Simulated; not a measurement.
`FC(F)(F)OB(Cl)Cl` + H₂Se → `ClB(Cl)[SeH]` + `OC(F)(F)F` at 600 K and 1 bar (ligand exchange at a B–O bond).

Calculated with an electronic-structure code (gas phase, PBE0-D4/def2-TZVP geometries, no zero-point term in ΔE). CCSD(T)/CBS adds triple-zeta CCSD(T) − MP2 to the extrapolated MP2 energy (def2 sets, frozen cores). For Se outer-core shells are correlated without core-valence functions, which leaves a few kJ/mol of doubt a bond. Scalar relativity is left out up to krypton. One conformer a species, not always the lowest.

| species | CCSD(T)/CBS energy (Eh) | H − E (kJ/mol) | S (J/(mol·K)) |
| --- | --- | --- | --- |
| `FC(F)(F)OB(Cl)Cl` | -1357.08904 | 132.9 | 470.3 |
| H₂Se | -2401.89790 | 57.0 | 244.8 |
| `ClB(Cl)[SeH]` | -3345.76079 | 81.0 | 382.2 |
| `OC(F)(F)F` | -413.21409 | 116.8 | 349.1 |

H − E and S are ideal-gas, rigid-rotor, harmonic terms from PBE0-D4/def2-TZVP, for one conformer and one mirror image of each species. 1 Eh = 2625.50 kJ/mol, R = 8.31446 J/(mol·K).

Question: By hand: ΔE, ΔH, ΔS and ΔG.

Answer: ΔE = (-3345.76079) + (-413.21409) − (-1357.08904) − (-2401.89790) = 0.01206 Eh = 31.7 kJ/mol. Δ(H − E) = 81.0 + 116.8 − 132.9 − 57.0 = 7.9, so ΔH = 39.6 kJ/mol. ΔS = 382.2 + 349.1 − 470.3 − 244.8 = 16.2 J/(mol·K). ΔG = 39.6 − 600 × (16.2)/1000 = 29.9 kJ/mol.

Question: By hand: the equilibrium constant, and the temperature at which ΔG would vanish if ΔH and ΔS stayed fixed.

Answer: log₁₀ K = −ΔG/(RT ln 10) = -2.6. ΔG = 0 at ΔH/ΔS = 2444 K, though so small a ΔS makes that figure unsure.

ΔH outweighs TΔS. A doubt of 5 kJ/mol in ΔE shifts log₁₀ K by 0.4 here. Other conformers and mirror images would add mixing entropy, several J/(mol·K) or more a flexible species. Modes under 60 cm⁻¹, often nearly free rotors, make the harmonic entropy too high. These are equilibria of isolated gas molecules and say nothing of rates. Largest T1 diagnostic: 0.012 (customary marks: 0.02 for closed shells, 0.045 for open ones).

Wall times of runs on species here (3 to 8 atoms): PBE0-D4/def2-TZVP relaxation (4 runs), 3.7 to 50 s each; PBE0-D4/def2-TZVP vibrational analysis (4 runs), 4.5 s to 4.4 min each. They ran on 2 to 4 threads of AMD EPYC 7R13 or Arm Neoverse V1 (where recorded). Some hosts were shared, so the times are rough. The program was a development build.
